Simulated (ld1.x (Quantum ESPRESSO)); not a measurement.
## Pseudopotential generation for molybdenum (Mo): TM, PBE, scalar-relativistic.

```
Element                 : molybdenum (Mo)
Generator               : ld1.x (Quantum ESPRESSO) 7.5
Type                    : norm-conserving Troullier–Martins (Kleinman–Bylander form)
Functional              : PBE
Relativity              : scalar-relativistic
Frozen core             : [Kr]
Valence charge          : 6
Reference configuration : 4d5.5 5s0.5 5p0
Partial waves           : 5s (bound): rc 2.95 bohr; 5p (bound, empty): rc 4.20 bohr; 4d (bound): rc 2.40 bohr
Local potential         : all-electron potential smoothed inside 1.95 bohr (lloc = -1)
Core correction         : Bessel-smoothed model core, default radius (core density twice the valence density)
```

Question: Estimate the cutoffs (Ry, on a coarse ladder) from which the occupation-weighted sum of valence levels, in a spherical-Bessel basis at the reference potential, stays within 10 and 1 mRy of its value at 400 Ry.

Answer: 35 Ry and 40 Ry.

Question: Does the potential have ghost states?

Answer: Ghost state, extra bound levels that the all-electron valence spectrum of the same l lacks: s at -41.2 eV. A true bound ghost makes a file unfit for plane-wave use.

Question: Which valence shell sets the plane-wave cutoff?

Answer: 4d: its level needs 35 Ry to come within 1 mRy, against 12 Ry for 5s.

Question: Tests: 4d5 5s1 5p0; 4d5 5s0 5p0; 4d4 5s0 5p0; 4d2 5s0 5p0; 4d5 5s0.5 5p0; 4d4 5s2 5p0; 4d4 5s1 5p0. Which has the largest error in its energy relative to the reference configuration, and how large is it?

Answer: 4d2 5s0 5p0, with -1456 meV (all-electron minus pseudo) on +88.32 eV.

Cost: the run behind this took 1.5 s of wall time on one thread (processor not recorded).
